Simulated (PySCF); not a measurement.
Intended: diethylamine (C4H11N), singlet, at a GFN2-xTB geometry, MP2/STO-3G run with PySCF.

Here is a job for PySCF.
```python
from pyscf import gto, scf, mp

mol = gto.Mole()
mol.atom = '''
    C     2.28793488   -0.62971732    0.05843204
    C     0.97889408    0.06014179    0.41390614
    N     0.01613583   -0.10312717   -0.66049650
    C    -1.21787884    0.64077655   -0.47850775
    C    -2.10878818   -0.00609987    0.57774295
    H     2.10201764   -1.67465373   -0.17445240
    H     2.74636224   -0.15883979   -0.80929770
    H     2.98377511   -0.57157531    0.89148122
    H     1.16993213    1.12675942    0.63932789
    H     0.56033413   -0.39976352    1.31290617
    H     0.45249906    0.17867285   -1.53367834
    H    -1.03058666    1.69486633   -0.20034246
    H    -1.74571866    0.63425830   -1.43585579
    H    -1.67942816    0.09801198    1.57038076
    H    -2.22557056   -1.06346691    0.35737618
    H    -3.08753859    0.46701373    0.57618956
'''
mol.basis = 'sto-3g'
mol.verbose = 4
mol.build()

mf = scf.RHF(mol)
mf.max_cycle = 4
mf.kernel()

pt = mp.MP2(mf)
pt.kernel()
print('E(MP2) = %.10f' % pt.e_tot)
```

It wrote (shortened):

```
nuclear repulsion = 191.435553925638
number of shells = 26
number of NR pGTOs = 108
number of NR cGTOs = 36
basis = sto-3g
ecp = {}

******** <class 'pyscf.scf.hf.RHF'> ********
method = RHF
initial guess = minao
damping factor = 0
level_shift factor = 0
DIIS = <class 'pyscf.scf.diis.CDIIS'>
diis_start_cycle = 1
diis_space = 8
diis_damp = 0
SCF conv_tol = 1e-09
SCF conv_tol_grad = None
SCF max_cycles = 4
direct_scf = True
direct_scf_tol = 1e-13
Set gradient conv threshold to 3.16228e-05
Initial guess from minao.
init E= -210.523443873169
  HOMO = -0.19789314195699  LUMO = 0.437416836754009  gap/eV = 17.28767
cycle= 1 E= -209.734706997357  delta_E= 0.789  |g|= 0.306  |ddm|= 4.54
  HOMO = -0.239895022099095  LUMO = 0.593100861487038  gap/eV = 22.66697
cycle= 2 E= -209.769061579475  delta_E= -0.0344  |g|= 0.0788  |ddm|= 0.511
  HOMO = -0.298612601756397  LUMO = 0.582928211809968  gap/eV = 23.98795
cycle= 3 E= -209.77131959721  delta_E= -0.00226  |g|= 0.0201  |ddm|= 0.135
  HOMO = -0.293844998785837  LUMO = 0.584978409892626  gap/eV = 23.91400
cycle= 4 E= -209.77151949284  delta_E= -0.0002  |g|= 0.00243  |ddm|= 0.0485
SCF not converged.
SCF energy = -209.77151949284

******** <class 'pyscf.mp.mp2.RMP2'> ********
nocc = 21, nmo = 36
Init E(MP2) = -0.251940672284025
cycle = 1  E_corr(MP2) = -0.251941250736058  dE = -5.78452033e-07  norm(t2) = 3.01859e-05
cycle = 2  E_corr(MP2) = -0.25194125334515  dE = -2.60909178e-09  norm(t2) = 7.89215e-09
E(RMP2) = -210.023460746185  E_corr = -0.25194125334515
E(SCS-RMP2) = -210.050830631949  E_corr = -0.279311139109802
E_corr(same-spin) = -0.0265596518127431
E_corr(oppo-spin) = -0.225381601532406
E(MP2) = -210.0234607462
```

Problem. What went wrong, and how is it mended?

Solution. max_cycle is too small for the SCF. The run doesn't converge: `SCF not converged.`. Mend: leave the default of 50.
```diff
 mf = scf.RHF(mol)
-mf.max_cycle = 4
 mf.kernel()
```
The mended run converges to -210.02342 Eh.
